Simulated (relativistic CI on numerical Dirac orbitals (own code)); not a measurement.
Inner-shell lines of Xe²³⁺

Calculated at this level of theory: Dirac-Coulomb-Breit CI, KLI orbitals optimised for each configuration, a model potential for QED, valence Slater integrals scaled by 0.9 (own radial code, finite nucleus).

Configurations in the expansion (outside the closed core [Ar]): 3d10.4s2.4p, 3d9.4s2.4p2, 3d9.4s2.4p.4f, 3d9.4s2.4p.5p, 3d9.4s.4p3, 3d10.4s.4p2. Levels of other configurations are missing.

The table holds the strongest lines. The upper levels have an inner-shell vacancy. Auger decay, open to those above the ionisation limit, is not computed, and radiative decays to configurations outside the model are missing too. Absolute energies can be off by a few tenths of a per cent, so close lines can change order. LS names give the leading component, which can be well under half, for lower levels too. Brackets number the levels in order of energy.

```
  λ (Å)                       Upper                    Lower   A (s⁻¹)  gA (s⁻¹)
19.7263     3d9.4s2.4p2 2D_5/2 [31]  3d10.4s2.4p 2P°_3/2 [2]  1.71e+12  1.03e+13
19.7238     3d9.4s2.4p2 2P_3/2 [32]  3d10.4s2.4p 2P°_3/2 [2]  1.51e+12  6.05e+12
19.6535     3d9.4s.4p3 4D°_7/2 [59]   3d10.4s.4p2 4P_5/2 [5]  7.50e+11  6.00e+12
 19.621     3d9.4s.4p3 4D°_5/2 [55]   3d10.4s.4p2 4P_3/2 [4]  9.94e+11  5.96e+12
15.1707  3d9.4s2.4p.4f 2F_5/2 [171]  3d10.4s2.4p 2P°_3/2 [2]  9.88e+11  5.93e+12
15.1198  3d9.4s2.4p.4f 4F_3/2 [132]  3d10.4s2.4p 2P°_1/2 [1]  4.92e+12  1.97e+13
15.1159  3d9.4s2.4p.4f 2D_3/2 [182]  3d10.4s2.4p 2P°_3/2 [2]  2.68e+12  1.07e+13
  15.11  3d9.4s2.4p.4f 4D_1/2 [133]  3d10.4s2.4p 2P°_1/2 [1]  6.86e+12  1.37e+13
15.0932  3d9.4s2.4p.4f 2P_3/2 [185]  3d10.4s2.4p 2P°_3/2 [2]  2.14e+12  8.57e+12
15.0867  3d9.4s2.4p.4f 2D_5/2 [186]  3d10.4s2.4p 2P°_3/2 [2]  2.54e+12  1.52e+13
15.0721  3d9.4s2.4p.4f 4P_1/2 [187]  3d10.4s2.4p 2P°_3/2 [2]  5.10e+12  1.02e+13
15.0693  3d9.4s2.4p.4f 2F_5/2 [188]  3d10.4s2.4p 2P°_3/2 [2]  1.48e+12  8.87e+12
14.9377  3d9.4s2.4p.4f 2D_5/2 [208]  3d10.4s2.4p 2P°_3/2 [2]  1.76e+12  1.06e+13
14.8021  3d9.4s2.4p.4f 2D_3/2 [182]  3d10.4s2.4p 2P°_1/2 [1]  1.56e+12  6.22e+12
 14.742  3d9.4s2.4p.4f 2D_3/2 [191]  3d10.4s2.4p 2P°_1/2 [1]  5.75e+13  2.30e+14
14.7307  3d9.4s2.4p.4f 2P_3/2 [221]  3d10.4s2.4p 2P°_3/2 [2]  6.08e+13  2.43e+14
14.7276  3d9.4s2.4p.4f 2P_1/2 [192]  3d10.4s2.4p 2P°_1/2 [1]  5.57e+13  1.11e+14
14.7189  3d9.4s2.4p.4f 2D_5/2 [222]  3d10.4s2.4p 2P°_3/2 [2]  5.58e+13  3.35e+14
14.7092  3d9.4s2.4p.4f 2S_1/2 [223]  3d10.4s2.4p 2P°_3/2 [2]  6.05e+13  1.21e+14
14.5946  3d9.4s2.4p.4f 2P_1/2 [212]  3d10.4s2.4p 2P°_1/2 [1]  2.66e+12  5.33e+12
```

Cost: the calculation behind this took 0.42 s on one thread (processor not recorded).
